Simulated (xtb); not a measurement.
H₁₂Si₅, charge +2, singlet, at a GFN2-xTB geometry of the parent state (a state made from the parent by changing its charge); GFN0-xTB run with xtb.

xtb was given this input:
```
$ xtb mol.xyz --gfn 0 --chrg 2 --uhf 0 --json

# file mol.xyz
17

Si    -0.39987379    -0.88118962    -2.13497317
Si     0.00008728     0.00003811    -0.00007686
Si    -0.01936908     2.34160751    -0.10489889
Si    -1.67154749    -0.72989766     1.47203667
Si     2.09073072    -0.73054627     0.76788792
H     -1.68998104    -0.45654750    -2.68313463
H     -0.41130091    -2.34577006    -2.14253522
H      0.61550825    -0.47256910    -3.10822246
H      0.23433488     2.96233684     1.19721786
H     -1.30379917     2.87015447    -0.56972258
H      0.99732510     2.86932833    -1.01760325
H     -3.00679306    -0.28341603     1.06836245
H     -1.73661000    -2.19012134     1.56527369
H     -1.46866158    -0.23902180     2.83697536
H      2.17817573    -2.19028969     0.84962613
H      3.18787523    -0.30048259    -0.10188489
H      2.40353971    -0.22377048     2.10598823
```

The log (banner, timings and long lists left out):

```
   ID    Z sym.   atoms
    1   14 Si     1-5
    2    1 H      6-17

           -------------------------------------------------
          |                Calculation Setup                |
           -------------------------------------------------

           -------------------------------------------------
          |                 G F N 0 - x T B                 |
           -------------------------------------------------

          ...................................................
          :                      SETUP                      :
          :.................................................:
          :  # basis functions                  74          :
          :  # atomic orbitals                  69          :
          :  # shells                           39          :
          :  # electrons                        30          :
          :  electronic temp.          300.0000000     K    :
          :  accuracy                    1.0000000          :
          :  -> integral cutoff          0.2500000E+02      :
          :  -> integral neglect         0.1000000E-07      :
          ...................................................

         :::::::::::::::::::::::::::::::::::::::::::::::::::::
         ::                     SUMMARY                     ::
         :::::::::::::::::::::::::::::::::::::::::::::::::::::
         :: total energy             -12.279839593181 Eh    ::
         :: gradient norm              0.027292318347 Eh/a0 ::
         :: HOMO-LUMO gap              0.000027691672 eV    ::
         ::.................................................::
         :: H0 energy                -15.142533546825 Eh    ::
         :: repulsion energy           0.169192358048 Eh    ::
         :: electrostat energy         2.698252312551 Eh    ::
         :: -> Gsolv                   0.000000000000 Eh    ::
         ::    -> Gsasa                0.000000000000 Eh    ::
         ::    -> Gshift               0.000000000000 Eh    ::
         :: dispersion energy         -0.004750716954 Eh    ::
         :: short-range corr.          0.000000000000 Eh    ::
         :: add. restraining           0.000000000000 Eh    ::
         :: total charge               2.000000000000 e     ::
         :::::::::::::::::::::::::::::::::::::::::::::::::::::

           -------------------------------------------------
          |                Property Printout                |
           -------------------------------------------------

    * Orbital Energies and Occupations

         #    Occupation            Energy/Eh            Energy/eV
      -------------------------------------------------------------
         1        2.0000           -0.6556512             -17.8412
       ...           ...                  ...                  ...
         3        2.0000           -0.6225263             -16.9398
         4        2.0000           -0.6225259             -16.9398
         5        2.0000           -0.5153994             -14.0247
         6        2.0000           -0.4764005             -12.9635
         7        2.0000           -0.4763976             -12.9634
         8        2.0000           -0.4763976             -12.9634
         9        2.0000           -0.4748886             -12.9224
        10        2.0000           -0.4748886             -12.9224
        11        2.0000           -0.4746256             -12.9152
        12        2.0000           -0.4746188             -12.9150
        13        2.0000           -0.4746188             -12.9150
        14        1.3335           -0.3639940              -9.9048
        15        1.3335           -0.3639940              -9.9048 (HOMO)
        16        1.3330           -0.3639930              -9.9048 (LUMO)
        17                         -0.2660604              -7.2399
        18                         -0.2660604              -7.2399
        19                         -0.2660531              -7.2397
        20                         -0.2601656              -7.0795
        21                         -0.2601656              -7.0795
        22                         -0.2350507              -6.3961
        23                         -0.2246652              -6.1135
        24                         -0.2246386              -6.1127
        25                         -0.2246386              -6.1127
        26                         -0.2201577              -5.9908
       ...                                ...                  ...
        69                          1.5061482              40.9844
      -------------------------------------------------------------
                  HL-Gap            0.0000010 Eh            0.0000 eV
             Fermi-level            0.0000000 Eh            0.0000 eV

     #   Z          covCN         q      C6AA      α(0)
     1  14 Si       3.686     0.376   141.781    22.015
     2  14 Si       3.726     0.144   150.208    22.646
     3  14 Si       3.686     0.376   141.781    22.015
     4  14 Si       3.686     0.376   141.781    22.015
     5  14 Si       3.686     0.376   141.781    22.015
     6   1 H        0.918     0.029     2.595     2.520
     7   1 H        0.918     0.029     2.596     2.520
     8   1 H        0.918     0.029     2.596     2.520
     9   1 H        0.918     0.029     2.595     2.520
    10   1 H        0.918     0.029     2.596     2.520
    11   1 H        0.918     0.029     2.596     2.520
    12   1 H        0.918     0.029     2.596     2.520
    13   1 H        0.918     0.029     2.596     2.520
    14   1 H        0.918     0.029     2.596     2.520
    15   1 H        0.918     0.029     2.595     2.520
    16   1 H        0.918     0.029     2.596     2.520
    17   1 H        0.918     0.029     2.596     2.520

 Mol. C6AA /au·bohr⁶  :       6245.728775
 Mol. C8AA /au·bohr⁸  :     328238.339876
 Mol. α(0) /au        :        140.944798

Wiberg/Mayer (AO) data.
largest (>0.10) Wiberg bond orders for each atom

 ---------------------------------------------------------------------------
     #   Z sym  total        # sym  WBO       # sym  WBO       # sym  WBO
 ---------------------------------------------------------------------------
     1  14 Si   3.303 --     6 H    0.857     8 H    0.857     7 H    0.857
                             2 Si   0.575
     2  14 Si   2.632 --     1 Si   0.575     5 Si   0.575     3 Si   0.575
                             4 Si   0.575
     3  14 Si   3.303 --     9 H    0.857    11 H    0.857    10 H    0.857
                             2 Si   0.575
     4  14 Si   3.303 --    14 H    0.857    12 H    0.857    13 H    0.857
                             2 Si   0.575
     5  14 Si   3.303 --    15 H    0.857    16 H    0.857    17 H    0.857
                             2 Si   0.575
     6   1 H    0.901 --     1 Si   0.857
     7   1 H    0.901 --     1 Si   0.857
     8   1 H    0.901 --     1 Si   0.857
     9   1 H    0.901 --     3 Si   0.857
    10   1 H    0.901 --     3 Si   0.857
    11   1 H    0.901 --     3 Si   0.857
    12   1 H    0.901 --     4 Si   0.857
    13   1 H    0.901 --     4 Si   0.857
    14   1 H    0.901 --     4 Si   0.857
    15   1 H    0.901 --     5 Si   0.857
    16   1 H    0.901 --     5 Si   0.857
    17   1 H    0.901 --     5 Si   0.857
 ---------------------------------------------------------------------------

Topologies differ in total number of bonds
Writing topology from bond orders to xtbtopo.mol

 dipole moment from electron density (au)
     X       Y       Z
  -0.0001  -0.0000   0.0001  total (Debye):    0.000

           -------------------------------------------------
          | TOTAL ENERGY              -12.279839593181 Eh   |
          | GRADIENT NORM               0.027292318347 Eh/α |
          | HOMO-LUMO GAP               0.000027691672 eV   |
           -------------------------------------------------

normal termination of xtb
```
